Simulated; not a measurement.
A first, cheap relaxation of C3H9FGe (`[CH3][Ge]([CH3])([CH3])[F]`).

```yaml
crystal:
  periodic: [false, false, false]
  atoms:
    - {symbol: C, position_ang: [-1.715000, 0.448900, 0.211900]}
    - {symbol: Ge, position_ang: [0.111100, 0.396100, -0.291900]}
    - {symbol: C, position_ang: [1.170600, 0.392800, 1.305600]}
    - {symbol: C, position_ang: [0.511700, -1.222700, -1.299400]}
    - {symbol: F, position_ang: [0.537200, 1.781900, -1.295300]}
    - {symbol: H, position_ang: [-1.948200, 1.439900, 0.774100]}
    - {symbol: H, position_ang: [-1.999500, -0.383300, 0.827200]}
    - {symbol: H, position_ang: [-2.346900, 0.513200, -0.725100]}
    - {symbol: H, position_ang: [1.022100, 1.338600, 1.936700]}
    - {symbol: H, position_ang: [2.277600, 0.336300, 1.063600]}
    - {symbol: H, position_ang: [0.925700, -0.487500, 1.961900]}
    - {symbol: H, position_ang: [0.190500, -2.101900, -0.653400]}
    - {symbol: H, position_ang: [1.460800, -1.262700, -1.590400]}
    - {symbol: H, position_ang: [-0.210600, -1.219000, -2.196500]}
basis:
  gaussian: {orbitals: def2-SVP}
hamiltonian: {xc: pbe, dispersion: d4}
relax: {f_tol: 0.03, max_steps: 200}
```

```sh
$ dft run in.yaml --threads 4 --pin off --events-out ev --progress --plain --max-ram 11315MiB
```

It prints (some lines left out):

```
Functional definition: PBE
mean field -62466.64366316 eV, -2295.6068132095 hartree, gradient 1.3e-5 eV, S^2 0.000000; 0 other end points of the search recorded, 0 dependent functions left out
relax step   1: F+E_penalty+E_count = -62466.91482999 eV  Δ(F+E_penalty+E_count) = +0.000e0 eV  max|allowed force component| = 6.312e0 eV/Å  Δτ_max = 0.0000 Å  (29 SCF iters, accepted)
mean field -62467.16228705 eV, -2295.6258722859 hartree, gradient 2.3e-5 eV, S^2 0.000000; 0 other end points of the search recorded, 0 dependent functions left out
relax step   2: F+E_penalty+E_count = -62467.42785762 eV  Δ(F+E_penalty+E_count) = -5.130e-1 eV  max|allowed force component| = 1.617e0 eV/Å  Δτ_max = 0.1026 Å  (28 SCF iters, accepted)
mean field -62467.21903888 eV, -2295.6279578769 hartree, gradient 1.6e-5 eV, S^2 0.000000; 0 other end points of the search recorded, 0 dependent functions left out
relax step   3: F+E_penalty+E_count = -62467.48382966 eV  Δ(F+E_penalty+E_count) = -5.597e-2 eV  max|allowed force component| = 1.498e-1 eV/Å  Δτ_max = 0.0640 Å  (29 SCF iters, accepted)
mean field -62467.22121143 eV, -2295.6280377166 hartree, gradient 1.6e-5 eV, S^2 0.000000; 0 other end points of the search recorded, 0 dependent functions left out
relax step   4: F+E_penalty+E_count = -62467.48557846 eV  Δ(F+E_penalty+E_count) = -1.749e-3 eV  max|allowed force component| = 4.016e-2 eV/Å  Δτ_max = 0.0150 Å  (30 SCF iters, accepted)
mean field -62467.22152554 eV, -2295.6280492600 hartree, gradient 1.7e-5 eV, S^2 0.000000; 0 other end points of the search recorded, 0 dependent functions left out
relax step   5: F+E_penalty+E_count = -62467.48586130 eV  Δ(F+E_penalty+E_count) = -2.828e-4 eV  max|allowed force component| = 1.022e-2 eV/Å  Δτ_max = 0.0084 Å  (30 SCF iters, accepted)
mean field -62467.22152554 eV, -2295.6280492600 hartree, gradient 1.7e-5 eV, S^2 0.000000; 1 other end points of the search recorded, 0 dependent functions left out
Total energy: -62467.48589973 eV, -2295.6377648322 hartree
Atom 0 at    -1.804607     0.515156     0.203183 Å, force     0.003821    -0.009991     0.005103 eV/Å
Atom 1 at     0.095806     0.315356    -0.221435 Å, force    -0.002199     0.006543    -0.007841 eV/Å
Atom 2 at     1.243147     0.412465     1.361405 Å, force    -0.006786    -0.007696    -0.000709 eV/Å
Atom 3 at     0.462156    -1.254056    -1.332305 Å, force     0.009544    -0.003055     0.010222 eV/Å
Atom 4 at     0.521862     1.725724    -1.217416 Å, force    -0.002224    -0.007081     0.005561 eV/Å
Atom 5 at    -1.979737     1.456564     0.759266 Å, force     0.000949     0.003638     0.001063 eV/Å
Atom 6 at    -2.148926    -0.333218     0.828709 Å, force    -0.000578     0.005348    -0.002301 eV/Å
Atom 7 at    -2.407200     0.534623    -0.725663 Å, force     0.000248     0.001948    -0.003098 eV/Å
Atom 8 at     1.063101     1.356888     1.910775 Å, force    -0.000738     0.003802     0.000353 eV/Å
Atom 9 at     2.310160     0.370559     1.068386 Å, force     0.003006     0.000940    -0.002534 eV/Å
Atom 10 at     1.030504    -0.437017     2.041468 Å, force     0.003068     0.002375     0.000730 eV/Å
Atom 11 at     0.229908    -2.181875    -0.771456 Å, force     0.001470    -0.001853    -0.004914 eV/Å
Atom 12 at     1.529646    -1.278630    -1.627022 Å, force    -0.008811     0.002444     0.002128 eV/Å
Atom 13 at    -0.158720    -1.231938    -2.248896 Å, force    -0.000769     0.002637    -0.003762 eV/Å
Dipole moment:    -0.122796    -0.407461     0.288145 e Å
```

Hardware: 4 threads of an Arm Neoverse V2 on a shared host. Wall time 8 s, peak host memory 0.2 GiB.
